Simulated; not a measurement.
`[Br][GeH]([Br])[Br]`. Total charge 0; spin multiplicity 1.

```tsv
atom	x (Å)	y (Å)	z (Å)
Br1	-1.0909	1.6310	-1.0713
Ge2	0.1554	0.0396	-0.0056
Br3	-0.5292	-0.1120	2.1692
Br4	-0.1705	-1.9754	-1.0329
H5	1.6353	0.4167	-0.0593
```

(1) List the harmonic frequencies (cm⁻¹, unscaled) at PBE0-D4/def2-TZVP. (An estimate is asked.)

(2) Is this a minimum?

(3) Give the ideal-gas thermochemistry at 298.15 K and 1 bar (rigid rotor, harmonic oscillator; point group C3v, symmetry number 3).

Results:

(1) The program gave: 91, 91, 127, 279, 333, 333, 684, 684, 2190.

(2) Yes, all 9 modes are real.

(3) Zero-point energy 28.8 kJ/mol; H(298) − E = 48.2 kJ/mol; entropy 364.8 J/(mol·K), of which translation 180.5, rotation 121.6, vibration 62.6; G(298) − E = -60.5 kJ/mol. Modes under 100 cm⁻¹ are hindered rotations or soft bends, so the harmonic entropy is rough.

Wall-clock times of runs on this molecule (5 atoms): PBE0-D4/def2-TZVP relaxation, 21 s; PBE0-D4/def2-TZVP vibrational analysis, 64 s. They ran on 4 threads of Arm Neoverse V2. The hosts were shared with other jobs. The program was a development build.
